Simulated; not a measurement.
GaH3 adduct: binding per atom (eV) at several levels, gas phase, relaxed structures. Core potentials for Te in the def2 sets, no spin–orbit coupling. Binding counts from free atoms in the multiplicity of their measured ground term, without zero-point energy. A dash marks a value that wasn't run or was left out as unsound. The structures are stationary points that may keep the symmetry of their start. Correlated methods freeze inner cores and use unrestricted references for open shells.

| species | state | geometry | PBE-D4/def2-TZVP | r2SCAN-D4/def2-TZVP | PBE0-D4/def2-SVP | PBE0-D4/def2-TZVP | CCSD(T)/def2-TZVPP |
| --- | --- | --- | --- | --- | --- | --- | --- |
| Ga(CO)H3 (CH3GaO) | singlet | PBE0-D4/def2-TZVP | 3.41 | 3.37 | 3.34 | 3.32 | 3.32 |
| Ga(H2O)H3 (GaOH5) | singlet | r2SCAN-D4/def2-TZVP | 2.70 | 2.73 | 2.68 | 2.67 | 2.73 |
| Ga(H2S)H3 (GaH5S) | singlet | PBE0-D4/def2-TZVP | 2.39 | 2.44 | 2.38 | 2.38 | 2.41 |
| Ga(PH3)H3 (GaPH6) | singlet | PBE0-D4/def2-TZVP | 2.42 | 2.46 | 2.41 | 2.42 | 2.43 |
| Ga(NH3)H3 (GaNH6) | singlet | PBE0-D4/def2-TZVP | 2.79 | 2.79 | 2.77 | 2.76 | 2.78 |
| Ga(AsH3)H3 (GaAsH6) | singlet | B3LYP-D4/def2-TZVP | 2.29 | 2.33 | 2.28 | 2.28 | 2.31 |
| Ga(NCMe)H3 (C2H6GaN) | singlet | r2SCAN-D4/def2-SVP | 3.66 | 3.59 | 3.62 | 3.59 | 3.53 |
| Ga(CNMe)H3 (C2H6GaN) | singlet | r2SCAN-D4/def2-SVP | 3.58 | 3.51 | 3.54 | 3.50 | 3.44 |
| Ga(NH2Me)H3 (CH8GaN) | singlet | PBE-D4/def2-SVP | 3.18 | 3.16 | 3.17 | 3.15 | 3.13 |
| Ga(SeMe2)H3 (C2H9GaSe) | singlet | PBE0-D4/def2-SVP | 3.25 | 3.24 | 3.23 | 3.22 | – |
| Ga(TeMe2)H3 (C2H9GaTe) | singlet | PBE-D4/def2-SVP | 3.19 | 3.17 | 3.17 | 3.16 | – |
| Ga(AsMe3)H3 (C3H12AsGa) | singlet | r2SCAN-D4/def2-SVP | 3.42 | 3.41 | 3.41 | 3.40 | – |

(1) Estimate the column for MP2/def2-TZVP.

(1) Ga(CO)H3 (CH3GaO) 3.33; Ga(H2O)H3 (GaOH5) 2.63; Ga(H2S)H3 (GaH5S) 2.29; Ga(PH3)H3 (GaPH6) 2.28; Ga(NH3)H3 (GaNH6) 2.66; Ga(AsH3)H3 (GaAsH6) 2.16; Ga(NCMe)H3 (C2H6GaN) 3.52; Ga(CNMe)H3 (C2H6GaN) 3.42; Ga(NH2Me)H3 (CH8GaN) 3.04; Ga(AsMe3)H3 (C3H12AsGa) 3.28.

Run times: 136 timed runs behind this (inputs of 6 to 17 atoms) took 0.55 s to 4 min of wall time each (median 5 s), on 2 to 4 threads of various AMD EPYC, Arm Neoverse and Intel Xeon processors. Of these: PBE0-D4/def2-SVP single point (12 runs, 6 to 17 atoms), 0.6 to 4.5 s each on 2 to 4 threads; CCSD(T)/def2-TZVPP single point (14 runs, 6 to 11 atoms), 12 s to 4 min each on 4 threads. Launch command of the longest: `dft run in.yaml --threads 4 --pin off --events-out ev --progress --plain --max-ram 3916MiB`. The times give a sense of scale, and aren't a controlled comparison. The hosts were shared, so the times are rough. The program was a development build.
